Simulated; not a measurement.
`N[SiH2][GaH2]` + `PS` → `S[PH][GaH2]` + `N[SiH3]` at 700 K and 1 bar (cleavage of the Ga–Si bond).

Program: an electronic-structure code. Geometries: PBE0-D4/def2-TZVP. ΔE: electronic, gas phase. CBS: MP2 limit from def2 TZ/QZ plus the TZ coupled-cluster correction, frozen cores. This one scheme is used for every species. For Ga outer-core shells are correlated without core-valence functions, which leaves a few kJ/mol of doubt a bond. Scalar relativity is left out up to krypton. Each species was taken in one conformer, which may not be the lowest. Close contacts that the SMILES don't draw, and that count in the energies: Ga···S 2.53 Å in `S[PH][GaH2]`.

| species | CCSD(T)/CBS energy (Eh) | H − E (kJ/mol) | S (J/(mol·K)) |
| --- | --- | --- | --- |
| `N[SiH2][GaH2]` | -2271.33200 | 219.3 | 446.0 |
| `PS` | -740.51379 | 110.9 | 323.0 |
| `S[PH][GaH2]` | -2665.06354 | 149.6 | 411.7 |
| `N[SiH3]` | -346.80422 | 180.7 | 336.3 |

H − E and S are ideal-gas, rigid-rotor, harmonic terms from PBE0-D4/def2-TZVP, for one conformer and one mirror image of each species. 1 Eh = 2625.50 kJ/mol, R = 8.31446 J/(mol·K).

By hand: ΔE, ΔH, ΔS and ΔG.

ΔE = (-2665.06354) + (-346.80422) − (-2271.33200) − (-740.51379) = -0.02197 Eh = -57.7 kJ/mol. Δ(H − E) = 149.6 + 180.7 − 219.3 − 110.9 = 0.1, so ΔH = -57.6 kJ/mol. ΔS = 411.7 + 336.3 − 446.0 − 323.0 = -21.0 J/(mol·K). ΔG = -57.6 − 700 × (-21.0)/1000 = -42.9 kJ/mol.

By hand: the equilibrium constant, and the temperature at which ΔG would vanish if ΔH and ΔS stayed fixed.

log₁₀ K = −ΔG/(RT ln 10) = 3.2. ΔG = 0 at ΔH/ΔS = 2743 K, far beyond where these terms or the molecules hold.

ΔH outweighs TΔS. A doubt of 5 kJ/mol in ΔE shifts log₁₀ K by 0.4 here. Other conformers and mirror images would add mixing entropy, several J/(mol·K) or more a flexible species. These are equilibria of isolated gas molecules and say nothing of rates. Largest T1 diagnostic: 0.014 (customary marks: 0.02 for closed shells, 0.045 for open ones).

Wall-clock times of runs on species here (5 to 9 atoms): PBE0-D4/def2-TZVP relaxation (4 runs), 4 to 54 s each; PBE0-D4/def2-TZVP vibrational analysis (4 runs), 15 s to 1.8 min each. They ran on 2 to 4 threads of various AMD EPYC and Arm Neoverse processors. The hosts were shared, and the program was a development build.
